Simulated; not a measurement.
Ionisation ladder of iridium, from Ir LXVII to Ir LXXVII. Each ion is in the ground configuration listed by NIST, and IE = E(next ion) - E(this ion), with E = 0 for the bare nucleus. Method: scalar-relativistic Kohn-Sham, BLYP, spin-polarised, spherical densities, finite nucleus; open shells are filled with parallel spins first (spin-orbit coupling, left out, can overturn this in heavy ions); Fermi nuclear charge, rms radius 5.4032 fm; computed with a radial shooting solver on a logarithmic mesh with Libxc functionals.

\begin{tabular}{lrrrrrrrrr}
species & configuration & E (hartree) & IE, Delta-SCF (eV) & -e(HOMO) (eV) & HOMO & <r> HOMO (bohr) & IE, NIST (eV) & kind & error (eV) \\ \hline
Ir LXVII & [Ne] 3s1 & -12367.3998 & 7876.0 & 7820.0 & 3s up & 0.174 & 7850 & theory & +26.0 \\
Ir LXVIII & [Ne] & -12077.9605 & 17540.8 & 17375.5 & 2p & 0.0650 & 17040 & theory & +500.8 \\
Ir LXIX & [He] 2s2 2p5 & -11433.3473 & 17886.3 & 17722.1 & 2p down & 0.0646 & 17390 & theory & +496.3 \\
Ir LXX & [He] 2s2 2p4 & -10776.0362 & 18225.7 & 18065.1 & 2p down & 0.0642 & 17770 & theory & +455.7 \\
Ir LXXI & [He] 2s2 2p3 & -10106.2530 & 18684.5 & 18512.4 & 2p up & 0.0638 & 18120 & theory & +564.5 \\
Ir LXXII & [He] 2s2 2p2 & -9419.6093 & 19040.3 & 18869.3 & 2p up & 0.0634 & 20210 & theory & -1169.7 \\
Ir LXXIII & [He] 2s2 2p1 & -8719.8923 & 19389.2 & 19222.2 & 2p up & 0.0631 & 20650 & theory & -1260.8 \\
Ir LXXIV & [He] 2s2 & -8007.3518 & 21255 & 21124 & 2s & 0.0706 & 21200 & theory & +55.4 \\
Ir LXXV & [He] 2s1 & -7226.2296 & 21609 & 21474 & 2s up & 0.0704 & 21556.6 & theory & +51.9 \\
Ir LXXVI & [He] & -6432.1308 & 86766 & 86221 & 1s & 0.0174 & 86442.4 & theory & +323.6 \\
Ir LXXVII & 1s1 & -3243.5361 & 88261 & 87710 & 1s up & 0.0173 & 88114 & theory & +147.5 \\
\end{tabular}

Reference values: NIST Atomic Spectra Database (exp. = measured, semi-emp. = semi-empirical, theory = theoretical value adopted there). Errors are taken from the NIST values before rounding. The ionisation energy per charge of the ion left behind rises most, in proportion, at Ir LXXVI ([He]), from 288.11 to 1141.7 eV. Open shells are spherical and high-spin; term and fine-structure splittings are not resolved. Spin-orbit splitting is averaged out at the scalar-relativistic level.

Cost: 11 timed runs behind this took 0.03 to 0.08 s of wall time each (median 0.06 s), on one thread (processor not recorded).
